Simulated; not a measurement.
Reaction (cleavage of the B–Al bond): `[CH3][Al]([CH3])[BH][SiH3]` + `OCF` → `FCOB[SiH3]` + `[CH3][AlH][CH3]`

Isolated molecules relaxed with PBE0-D4/def2-TZVP; ΔE leaves out vibrations. CCSD(T)/CBS is the MP2 limit (def2-TZVPP, def2-QZVPP) plus CCSD(T) − MP2 in def2-TZVPP, frozen cores. DFT in def2-TZVPP. Each species was taken in one conformer, which may not be the lowest.

Task: Is it downhill or uphill in electronic energy at CCSD(T)/CBS, and by how much? (Best estimate.)

Result: Computed: Downhill: ΔE = -34.6 kcal/mol.

Task: What do these levels give: PBE-D4, r2SCAN-D4, PBE0-D4, ωB97M-V, B2PLYP, r2SCAN, MP2/def2-TZVPP, CCSD(T)/def2-TZVPP, MP2/def2-QZVPP, SCS-MP2/def2-QZVPP, HF/CBS(def2), MP2/CBS(def2)? (Best estimate.)

Result: The calculation gave: PBE-D4 -32.6, r2SCAN-D4 -34.6, PBE0-D4 -32.9, ωB97M-V -36.4, B2PLYP -36.3, r2SCAN -34.7, MP2/def2-TZVPP -36.5, CCSD(T)/def2-TZVPP -35.1, MP2/def2-QZVPP -36.3, SCS-MP2/def2-QZVPP -36.4, HF/CBS(def2) -36.9, MP2/CBS(def2) -36.0 kcal/mol.

Largest T1 diagnostic among the species: 0.014.

Wall times of runs on species here (6 to 15 atoms): PBE-D4/def2-TZVPP single point (4 runs), 0.85 to 2.5 s each; PBE0-D4/def2-TZVP vibrational analysis (3 runs), 24 s to 2.7 min each. They ran on 2 to 4 threads of AMD EPYC 9R45 or virtual AMD Turin (where recorded). Some hosts were shared, so the times are rough. The program was a development build.
